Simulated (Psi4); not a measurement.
Al2Cl4F2, singlet, at a GFN2-xTB geometry (such geometries of metal compounds can be far from the true shape), with bond 4-1 at 1.3 times its length; PBE/STO-3G (Psi4).

The Psi4 input:
```
memory 2 GB

molecule {
0 1
Al    1.46419259   -0.01042958    0.00597718
Al   -1.46419259    0.01042958   -0.00597718
F     0.00824385    1.15836067    0.00177834
Cl    2.38710549   -0.02075502    2.45333513
Cl    2.18951229   -0.01271037   -1.87074682
F    -0.00824385   -1.15836067   -0.00177834
Cl   -2.18951229    0.01271037    1.87074682
Cl   -2.17412559    0.01837223   -1.88856022
}

set {
  basis sto-3g
  scf_type disk_df
}

energy('pbe')
print_variables()
```

Output, abridged:

```
   => Loading Basis Set <=

    Name: STO-3G
    Role: ORBITAL
    Keyword: BASIS

         ---------------------------------------------------------
                                   SCF
               by Justin Turney, Rob Parrish, Andy Simmonett
                          and Daniel G. A. Smith
                              RKS Reference
         ---------------------------------------------------------

  ==> Geometry <==

    Molecular point group: c1
    Full point group: C1

    Geometry (in Angstrom), charge = 0, multiplicity = 1:

       Center              X                  Y                   Z               Mass
    ------------   -----------------  -----------------  -----------------  -----------------
         AL           1.432067788745    -0.010070172116    -0.079210585313    26.981538530000
         AL          -1.496317391255     0.010788987884    -0.091164945313    26.981538530000
         F           -0.023880951255     1.158720077884    -0.083409425313    18.998403162730
         CL           2.354980688745    -0.020395612116     2.368147364687    34.968852682000
         CL           2.157387488745    -0.012350962116    -1.955934585313    34.968852682000
         F           -0.040368651255    -1.158001262116    -0.086966105313    18.998403162730
         CL          -2.221637091255     0.013069777884     1.785559054687    34.968852682000
         CL          -2.206250391255     0.018731637884    -1.973747985313    34.968852682000

  Running in c1 symmetry.

  Rotational constants: A =      0.02745  B =      0.01913  C =      0.01210 [cm^-1]
  Rotational constants: A =    822.90354  B =    573.36049  C =    362.64256 [MHz]
  Nuclear repulsion =  908.236110196465006

  Charge       = 0
  Multiplicity = 1
  Electrons    = 112
  Nalpha       = 56
  Nbeta        = 56

  ==> Algorithm <==

  SCF Algorithm Type is DISK_DF.
  DIIS enabled.
  MOM disabled.
  Fractional occupation disabled.
  Guess Type is SAD.
  Energy threshold   = 1.00e-06
  Density threshold  = 1.00e-06
  Integral threshold = 1.00e-12

  ==> Primary Basis <==

  Basis Set: STO-3G
    Blend: STO-3G
    Number of shells: 36
    Number of basis functions: 64
    Number of Cartesian functions: 64
    Spherical Harmonics?: true
    Max angular momentum: 1

  ==> DFT Potential <==

   => LibXC <=

    Version 7.1.2
    S. Lehtola, C. Steigemann, M. J. T. Oliveira, and M. A. L. Marques,  SoftwareX 7, 1–5 (2018) (10.1016/j.softx.2017.11.002)

   => Composite Functional: PBE <=

    PBE GGA Exchange-Correlation Functional

    J.P. Perdew et. al., Phys. Rev. Lett., 77(18), 3865-3868, 1996

    Deriv               =              1
    GGA                 =           TRUE
    Meta                =          FALSE

    Exchange Hybrid     =          FALSE
    MP2 Hybrid          =          FALSE

   => Exchange Functionals <=

    1.0000     XC_GGA_X_PBE

   => Correlation Functionals <=

    1.0000     XC_GGA_C_PBE

   => LibXC Density Thresholds  <==

    XC_GGA_C_PBE:  1.00E-12
    XC_GGA_X_PBE:  1.00E-15

   => Molecular Quadrature <=

    Radial Scheme          =       TREUTLER
    Pruning Scheme         =           NONE
    Nuclear Scheme         =       TREUTLER

    Blocking Scheme        =         OCTREE
    BS radius alpha        =              1
    Pruning alpha          =              1
    Radial Points          =             75
    Spherical Points       =            302
    Total Points           =         161262
    Total Blocks           =           1313
    Max Points             =            256
    Max Functions          =             46
    Weights Tolerance      =       1.00E-15

   => Loading Basis Set <=

    Name: (STO-3G AUX)
    Role: JKFIT
    Keyword: DF_BASIS_SCF

  ==> Integral Setup <==

  ==> DiskDFJK: Density-Fitted J/K Matrices <==

    J tasked:                  Yes
    K tasked:                   No
    wK tasked:                  No
    Integrals threads:           1
    Algorithm:                Core
    Integral Cache:           NONE
    Schwarz Cutoff:          1E-12
    Fitting Condition:       1E-10

   => Auxiliary Basis Set <=

  Basis Set: (STO-3G AUX)
    Blend: DEF2-UNIVERSAL-JKFIT
    Number of shells: 278
    Number of basis functions: 922
    Number of Cartesian functions: 1116
    Spherical Harmonics?: true
    Max angular momentum: 4

  Minimum eigenvalue in the overlap matrix is 3.0662457946E-01.
  Reciprocal condition number of the overlap matrix is 1.6346206281E-01.
    Using symmetric orthogonalization.

  ==> Pre-Iterations <==

  SCF Guess: Superposition of Atomic Densities via on-the-fly atomic UHF (no occupation information).

   -------------------------
    Irrep   Nso     Nmo
   -------------------------
     A         64      64
   -------------------------
    Total      64      64
   -------------------------

  ==> Iterations <==

                           Total Energy        Delta E     RMS |[F,P]|

   @DF-RKS iter SAD: -2493.65086275316344   -2.49365e+03   0.00000e+00
   @DF-RKS iter   1: -2495.45179193808508   -1.80093e+00   8.18871e-03 ADIIS/DIIS
   @DF-RKS iter   2: -2494.68644421966792    7.65348e-01   1.64977e-02 ADIIS/DIIS
   @DF-RKS iter   3: -2495.70675330888071   -1.02031e+00   2.75584e-03 ADIIS/DIIS
   @DF-RKS iter   4: -2495.72039176027420   -1.36385e-02   1.92775e-03 ADIIS/DIIS
   @DF-RKS iter   5: -2495.74018570479120   -1.97939e-02   2.20716e-04 ADIIS/DIIS
   @DF-RKS iter   6: -2495.74048252807506   -2.96823e-04   7.70450e-05 DIIS
   @DF-RKS iter   7: -2495.74050476700268   -2.22389e-05   8.22236e-06 DIIS
   @DF-RKS iter   8: -2495.74050502606406   -2.59061e-07   2.38649e-06 DIIS
   @DF-RKS iter   9: -2495.74050504801289   -2.19488e-08   1.35757e-07 DIIS
  Energy and wave function converged.

  ==> Post-Iterations <==

   Electrons on quadrature grid:
      Ntotal   =  112.0000110817 ; deviation = 1.108e-05

    Orbital Energies [Eh]
    ---------------------

    Doubly Occupied:

[...]
    Virtual:

[...]
    Final Occupation by Irrep:
              A
    DOCC [    56 ]
    NA   [    56 ]
    NB   [    56 ]

  @DF-RKS Final Energy: -2495.74050504801289

   => Energetics <=

    Nuclear Repulsion Energy =            908.2361101964650061
    One-Electron Energy =               -5277.7392608508180274
    Two-Electron Energy =                2043.9364567283066663
    DFT Exchange-Correlation Energy =    -170.1738111219664518
    Empirical Dispersion Energy =           0.0000000000000000
    VV10 Nonlocal Energy =                  0.0000000000000000
    Total Energy =                      -2495.7405050480128921

Computation Completed

Properties will be evaluated at   0.000000,   0.000000,   0.000000 [a0]

Properties computed using the SCF density matrix

 Multipole Moments:

 ------------------------------------------------------------------------------------
     Multipole            Electronic (a.u.)      Nuclear  (a.u.)        Total (a.u.)
 ------------------------------------------------------------------------------------

 L = 1.  Multiply by 2.5417464519 to convert [e a0] to [Debye]
 Dipole X            :         -0.4214169            0.0428600           -0.3785568
 Dipole Y            :          0.0041805           -0.0004795            0.0037010
 Dipole Z            :         -0.7695125            0.1136552           -0.6558573
 Magnitude           :                                                    0.7572765

 ------------------------------------------------------------------------------------

  Variable Map:
  ----------------------------------------------------------------------------
[...]
  Array Variable Map:
  ----------------------------------------------------------------------------
[...]
[...]
```
